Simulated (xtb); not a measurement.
acetone (C3H6O), singlet, geometry from GFN2-xTB; GFN2-xTB with ALPB(water) in xtb.

Starting point, a job that works:

The xtb input:
```
$ xtb mol.xyz --gfn 2 --chrg 0 --uhf 0 --alpb water --json

# file mol.xyz
10

O     -0.00202356     0.00502782     1.40163302
C     -0.00028613     0.00071094     0.19819253
C     -0.00598572     1.26596943    -0.62421820
C      0.00777494    -1.27041500    -0.61510003
H      0.00018810     2.13672408     0.02569315
H     -0.00028442    -2.13648476     0.04102096
H     -0.89240581     1.29081337    -1.25420279
H      0.86770223     1.28962202    -1.27163889
H      0.89601009    -1.29976872    -1.24232811
H     -0.86404026    -1.29872071    -1.26485435
```

It converges to -13.53948 Eh.

Edit:
```diff
-$ xtb mol.xyz --gfn 2 --chrg 0 --uhf 0 --alpb water --json
+$ xtb mol.xyz --gfn 2 --chrg 0 --uhf 0 --alpb water --optimise --json
```

**Question.** What does the program do after this edit?

**Answer.** An option is misspelt. The program ignores the option; the run is otherwise unchanged.

Edit:
```diff
-$ xtb mol.xyz --gfn 2 --chrg 0 --uhf 0 --alpb water --json
+$ xtb mol.xyz --gfn 2 --chrg 0 --uhf 1 --alpb water --json
```

**Question.** What does the program do after this edit?

**Answer.** --uhf was given the multiplicity, not the number of unpaired electrons. The program accepts it and gives the same energy as the correct input, -13.53948 Eh, so here the slip does no harm.

Edit:
```diff
 # file mol.xyz
-10
+11
+H     0.86770223    1.28962202   -1.27163889
```

**Question.** What happens when this is run?

**Answer.** The line of atom 8 was pasted twice. The program stops before any SCF cycle: `-1- Found *very* short distance of  0.000E+00 for H8-H9`.

Edit:
```diff
-$ xtb mol.xyz --gfn 2 --chrg 0 --uhf 0 --alpb water --json
+$ xtb mol.xyz --gfn 2 --alpb water --json
+# file .CHRG
+1
+
```

**Question.** What happens when this is run?

**Answer.** A .CHRG file left from another job sets the charge, as no --chrg was typed. The run ends without an error, but with the wrong result: -13.09865 Eh against -13.53948 Eh for the correct input (276.6 kcal/mol). Signs: gap 4.15 eV in place of 4.12 eV; gradient norm 0.046 Eh/bohr in place of 0.028 Eh/bohr.
